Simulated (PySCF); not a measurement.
Which level of theory gave which numbers?

Compound: C6H5F.
InChI=1S/C6H5F/c1-2-3-5-4-6(5)7/h4H2,1H3

The closed-shell ground state was solved 3 times with PySCF (density fitting, gas phase), always with PBE0, in these basis sets: 6-311+G(2d,p), 6-31G* and STO-3G. Isolated species at its PBE0-D3(BJ)/def2-SVP geometry, gas phase.

| row | total energy (Eh) | HOMO (eV) | LUMO (eV) | dipole (D) |
| --- | --- | --- | --- | --- |
| P | -331.0454 | -6.59 | -0.67 | 1.98 |
| Q | -326.7105 | -4.30 | 2.40 | 0.69 |
| R | -330.9446 | -6.30 | -0.28 | 1.68 |

Question: Which basis belongs to which row?

Answer: P = 6-311+G(2d,p), Q = STO-3G, R = 6-31G*. From the lowest total energy up: 6-311+G(2d,p) (219 functions) 0 eV; 6-31G* (108 functions) +2.74 eV; STO-3G (40 functions) +117.96 eV.

Time and hardware: 3 timed runs behind this (inputs of 12 atoms) took 3.4 to 32 s of wall time each, on one thread of Arm Neoverse V1. The hosts were shared with other jobs.
